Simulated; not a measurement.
Trial structure: CH4Cl2Si2, drawn as [SiH]C([SiH3])(Cl)Cl.

```xyz
9

Cl     0.0769    -1.8006     1.5468
Si    -0.9401     0.6186     0.1421
Cl     0.0920    -1.7382    -1.3554
Si     2.0364    -0.0550     0.1434
C      0.3108    -0.7680     0.1185
H     -0.7497     1.4738    -1.0390
H     -2.2974     0.0535     0.1214
H     -0.7643     1.4208     1.3620
H      2.2353     0.7951    -1.0399
```
Charge 0, spin multiplicity 1.

Method: PBE0/def2-TZVP, restricted.

After 15 energy evaluations the energy has fallen by 65.1 kJ/mol and it rearranges. Against the intended bonding: Newly counted as bonds: Cl3–Si4 (2.98 → 2.39 Å). The end point (C1): minimum.

Final geometry:
```xyz
9

Cl    -0.0481    -1.8285     1.5660
Si    -0.9792     0.6635     0.1492
Cl     0.4852    -1.5619    -1.3493
Si     2.2052    -0.4410    -0.1311
C      0.3347    -0.6859     0.2856
H     -0.7553     1.4194    -1.1049
H     -2.3378     0.0646     0.1691
H     -0.7983     1.5398     1.3336
H      1.8934     0.8300    -0.9183
```

Another start of this set ends 351.8 kJ/mol lower at this level ([SiH2]=C[SiH](Cl)Cl; Cs). Bonds are judged by distance (1.2 times the sum of covalent radii, 1.32 for bridging hydrogen, 1.5 where pieces are held stiffly; atoms across a flat four-ring of two O, N, S or halogen bridges, and doubly bridged s-block atoms, are not joined).
